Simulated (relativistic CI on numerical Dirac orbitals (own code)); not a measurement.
Method of calculation: Dirac-Coulomb-Breit CI, KLI orbitals optimised for each configuration, model QED (radiative potential, 1s self-energy scaled to tabulated hydrogen-like ionisation energies), unscaled Slater integrals (own radial code, finite nucleus).

The strongest absorption lines from the ground level of an ion, among the configurations computed and to levels below about 8390 eV (vacuum wavelength in Å, gf): 1.5969 (0.27), 2.1008 (1.3), 2.1514 (0.13), 2.2296 (4.5), 2.3643 (4.1), 2.6910 (0.41), 2.7518 (0.37), 2.9817 (0.25).

Q: Which ion is it?
A. Og90+
B. Fm72+
C. Sg76+
D. Sg78+

A: D. Sg78+ has 28 electrons and the ground level 3p6 3d10 1S_0; the strongest line goes to 3p6 3d9 4f 1P°_1. The pattern of lines fixes the number of electrons, and along that sequence the line energies rise steadily with the charge (about as its square where n changes within one kind of shell, about linearly where n is kept but much faster in heavy ions where fine structure, which grows about as Z⁴, sets the gap, and irregularly where shells cross), which fixes Z. Configurations outside the model, such as inner-shell arrays, can give stronger lines. At this charge energies of transitions that change n are usually good to better than 1 %, and those within a shell (Δn = 0) to a few per cent.

LS names give the leading component of a level, which can be under half, so a name can repeat, a term be missing and a line seem to break the LS rules.

Run time: the run behind this took 2 s on one thread (processor not recorded).
